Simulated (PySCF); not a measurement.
C6H15N, charge +1, doublet, at a GFN2-xTB geometry (a state made from the parent by changing its charge; the spin is typed, not shown lowest).

Input for PySCF:
```python
from pyscf import gto, scf, dft

mol = gto.Mole()
mol.atom = '''
    C    -1.80130501    1.80164007   -0.21755686
    C    -0.37807909    1.45575164   -0.61154771
    N     0.17188018    0.25369209   -0.08105402
    C    -0.46969837   -0.49782927    0.93582021
    C    -1.17405420   -1.75169144    0.37252662
    C     1.36671176   -0.24045159   -0.68704506
    C     2.36503637   -0.89364577    0.26457200
    H    -1.88986674    2.05490821    0.83671901
    H    -2.11004005    2.67593324   -0.78474123
    H    -2.49009737    0.99254479   -0.44616199
    H    -0.29958589    1.41507651   -1.70811778
    H     0.28091422    2.28943310   -0.31260215
    H     0.27604111   -0.83450141    1.66167980
    H    -1.20779993    0.12177877    1.44268188
    H    -0.45562756   -2.43376419   -0.07230423
    H    -1.91117249   -1.47416436   -0.37547853
    H    -1.67932295   -2.26079944    1.18732880
    H     1.08945335   -0.99206157   -1.44513313
    H     1.84863727    0.58095424   -1.22485663
    H     2.01253166   -1.84303755    0.65607984
    H     3.28531844   -1.08488057   -0.28018911
    H     2.59578693   -0.22590631    1.09185867
'''
mol.basis = 'cc-pvdz'
mol.charge = 1
mol.spin = 1
mol.verbose = 4
mol.build()

mf = dft.UKS(mol)
mf.xc = 'lda,vwn'
mf = mf.density_fit(auxbasis='def2-universal-jkfit')
mf.kernel()
```

Question: What is the computed <S^2> (PySCF with DF-SVWN5/cc-pVDZ)?

Answer: 0.752

Question: What nuclear repulsion energy does DF-SVWN5/cc-pVDZ give?

Answer: 341.2282 Eh

Question: Give the HOMO energy at the level DF-SVWN5/cc-pVDZ.

Answer: -10.99 eV

Question: Estimate the total energy that DF-SVWN5/cc-pVDZ returns for this input.

Answer: -289.426664 Ha

Question: What Mulliken (on the basis functions themselves) charges in atom order does DF-SVWN5/cc-pVDZ give?

Answer: C1 -0.17, C2 -0.11, N3 -0.03, C4 -0.10, C5 -0.15, C6 -0.10, C7 -0.17, H8 0.12, H9 0.12, H10 0.11, H11 0.14, H12 0.15, H13 0.13, H14 0.11, H15 0.10, H16 0.10, H17 0.13, H18 0.15, H19 0.12, H20 0.10, H21 0.12, H22 0.11

Question: What number of basis functions does DF-SVWN5/cc-pVDZ give?

Answer: 173

These values belong to the state on which the SCF converged, which isn't shown to be the lowest.
